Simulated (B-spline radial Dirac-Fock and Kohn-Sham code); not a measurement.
# EELS cross sections of the S L2 (2p1/2) edge

System: the free sulfur atom, configuration [Ne] 3s2 3p4. Level of theory: the first Born approximation with generalised oscillator strengths from a Dirac-Hartree-Slater potential (longitudinal and transverse terms; continuum final states only, so no white lines or fine structure); a B-spline atomic structure program. The edge is taken at 163.6 eV (tabulated value).

Input file task.json (cfg lists n, l and occupation; rrms is the nuclear radius in fm):

```json
{"items": [{
  "Z": 16,
  "q": 0,
  "cfg": [[1, 0, 2], [2, 0, 2], [2, 1, 6], [3, 0, 2], [3, 1, 4]],
  "A": 32,
  "rrms": 3.2611,
  "do": "eels",
  "beams": [[60, 5], [60, 20], [80, 5], [80, 10], [80, 50], [80, 100], [100, 50], [120, 20], [200, 5], [200, 10], [200, 20], [200, 50], [300, 5], [300, 50]],
  "edges": {"L2": 163.6}
}]}
```

Command: `python xray2_run.py task.json out`

Generalised oscillator strength df/dE of the whole subshell in 10⁻³ per eV, against momentum transfer:

| q (1/a₀) | 1 eV above | 20 eV above | 65 eV above | 100 eV above |
| --- | --- | --- | --- | --- |
| 0.0400 | 6.03 | 11.7 | 9.04 | 6.96 |
| 0.0695 | 6.03 | 11.7 | 9.04 | 6.96 |
| 0.121 | 6.02 | 11.7 | 9.03 | 6.96 |
| 0.210 | 5.98 | 11.6 | 9.02 | 6.95 |
| 0.365 | 5.89 | 11.5 | 8.97 | 6.95 |
| 0.634 | 5.61 | 11.0 | 8.83 | 6.93 |
| 1.10 | 4.90 | 9.66 | 8.37 | 6.84 |
| 1.91 | 3.44 | 6.73 | 6.92 | 6.27 |
| 3.33 | 1.54 | 2.77 | 3.61 | 3.93 |
| 5.78 | 0.311 | 0.501 | 0.727 | 0.891 |
| 10.0 | 0.0278 | 0.0388 | 0.0550 | 0.0676 |
| 17.5 | 0.000897 | 0.00113 | 0.00154 | 0.00184 |
| 30.3 | 9.32e-06 | 1.17e-05 | 1.53e-05 | 1.80e-05 |

As q goes to zero the values tend to the optical oscillator strength. At 100 eV above the edge the largest value on this grid is at q = 0.0400 per a₀; a free electron at rest would take up the loss of 264 eV at q = 4.40 per a₀, where the Bethe ridge forms once the loss is well above the edge energy.

Values without a named source are computed, but for edge energies of neutral atoms, which are taken from tables.
